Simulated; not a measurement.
Values are calculated unless marked as measured or tabulated.
Question: Coulomb parameter of the 4f shell of the gadolinium ion Gd+ in the model configuration [Xe] 4f5 5d1 6s1 6p2, as a second difference U = [E(n + 1) + E(n - 1) - 2 E(n)] / (1)^2 with all orbitals relaxed. "Bare": the charge of the atom changes with n. "Screened": the 6p shell takes up the change at fixed total charge, which measures U(4f,4f) + U(6p,6p) - 2 U(4f,6p). Code: a radial shooting solver on a logarithmic mesh with Libxc functionals. Model: Dirac Kohn-Sham, BLYP, spin-unpolarised, spherical densities, point nucleus; open shells are shared between the two j in proportion to 2j + 1. Estimate both.

Answer: U(bare) = 18.598 eV, U(screened by 6p) = 10.860 eV.

Timing: 5 timed runs behind this took 0.24 to 0.26 s of wall time each (median 0.25 s), on one thread (processor not recorded).
